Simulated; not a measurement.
Harmonic frequencies (cm⁻¹) at PBE0-D4/def2-TZVP from the program: 107, 131, 175, 389, 453, 660, 742, 750, 817, 822, 1000, 1012, 1022, 1074, 1101, 1203, 1256, 1494, 1882, 2191, 2194, 3124, 3216, 3219.

(1) Which molecule is it?
A. `C=C(C)B(F)Cl`
B. `O[As]1CCO1`
C. `OCC[AsH2]`
D. `[AsH2]/C=C1/CO1`

## Answers

(1) D.

Wall-clock times of runs on species here: PBE0-D4/def2-TZVP vibrational analysis (4 runs), 2.6 to 3.8 min each. They ran on 4 threads of AMD EPYC 7R43 (where recorded). Some shared hosts; development build.
